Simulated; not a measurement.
Results of a calculation; reference values are marked as such.
Fm IV, 97 electrons, occupied as [Rn] 5f10.5 7s0.5 (fractional occupations, a model configuration).

Code: a radial shooting solver on a logarithmic mesh with Libxc functionals. Model: Dirac Kohn-Sham, exchange-only PBE, spin-unpolarised, spherical densities, finite nucleus; open shells fill j = l - 1/2 first; Fermi nuclear charge, rms radius 5.89 fm (estimated from 0.836 A^(1/3) + 0.57 fm).

Energy parts (eV):
total: -948945.43
kinetic: 1221513.12
electron-nucleus: -2501919.58
Hartree: 346519.10
exchange: -15058.07

Orbitals (lengths in bohr, moments of r in powers of bohr; <r^-3> diverges for s and p1/2):
orbital  occ.  eigenvalue (eV)  <r^-3>      <r>
1s1/2       2        -142171.2       -  0.01201
2s1/2       2        -27459.21       -  0.04948
2p1/2       2        -26599.38       -  0.03950
2p3/2       4        -20753.13   48060  0.05089
3s1/2       2        -7134.071       -   0.1294
3p1/2       2        -6731.121       -   0.1208
3p3/2       4        -5354.965   12370   0.1412
3d3/2       4        -4719.516    2221   0.1211
3d5/2       6        -4455.064    1620   0.1270
4s1/2       2        -1925.038       -   0.2792
4p1/2       2        -1736.760       -   0.2760
4p3/2       4        -1363.168    3419   0.3148
4d3/2       4        -1065.524   586.6   0.3084
4d5/2       6        -999.1914   414.9   0.3195
4f5/2       6        -606.9588   107.6   0.3022
4f7/2       8        -588.5336   99.51   0.3075
5s1/2       2        -466.6471       -   0.5674
5p1/2       2        -388.6463       -   0.5840
5p3/2       4        -291.7348   881.6   0.6651
5d3/2       4        -177.3310   130.0   0.7262
5d5/2       6        -162.9458   90.15   0.7537
6s1/2       2         -90.2364       -    1.236
6p1/2       2         -66.4176       -    1.364
6p3/2       4         -50.4014   136.8    1.609
5f5/2       6         -37.5064   13.07    1.036
5f7/2     4.5         -35.3788   11.72    1.066
7s1/2     0.5         -25.0733       -    2.940
6d3/2       0         -24.7903   10.83    2.245
6d5/2       0         -23.6237   7.241    2.350
7p1/2       0         -19.7512       -    3.385
7p3/2       0         -17.2640   23.31    3.820

The highest occupied level is 7s1/2 at -25.073 eV. The electron density at the nucleus is 1.218e+07 e/bohr^3.

Time and hardware: the calculation behind this took 0.3 s of wall time on one thread (processor not recorded).
